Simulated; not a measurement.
Charge is removed step by step from the 6p level of Hs3+, starting from [Rn] 5f14 6d4 7s1. Calculated with a radial shooting solver on a logarithmic mesh with Libxc functionals: scalar-relativistic Kohn-Sham, PBE, spin-unpolarised, spherical densities, point nucleus.

removed (e)	E - E(0) (eV)	eigenvalue (eV)	E minus straight line (eV)
0	0.000	-78.481	0.000
0.1	7.910	-79.949	-0.671
0.2	15.968	-81.425	-1.196
0.3	24.173	-82.909	-1.572
0.4	32.527	-84.402	-1.800
0.5	41.031	-85.902	-1.878
0.6	49.685	-87.411	-1.806
0.7	58.490	-88.926	-1.583
0.8	67.446	-90.449	-1.208
0.9	76.556	-91.980	-0.681
1	85.818	-93.517	0.000

Removing the whole electron costs 85.818 eV by Delta-SCF, against 78.481 eV from minus the eigenvalue at the starting occupation. Slater's transition state (half an electron removed) gives 85.902 eV. Integrating minus the eigenvalue over the occupation (Janak's theorem) gives 85.935 eV. In this scalar-relativistic scheme the density is built from large components alone, so the theorem holds only approximately. The mean slope of the eigenvalue, de/dn, is 15.0 eV per electron.

Run times: 11 timed runs behind this needed 0.28 to 0.29 s of wall time each (median 0.29 s), on one thread (processor not recorded).
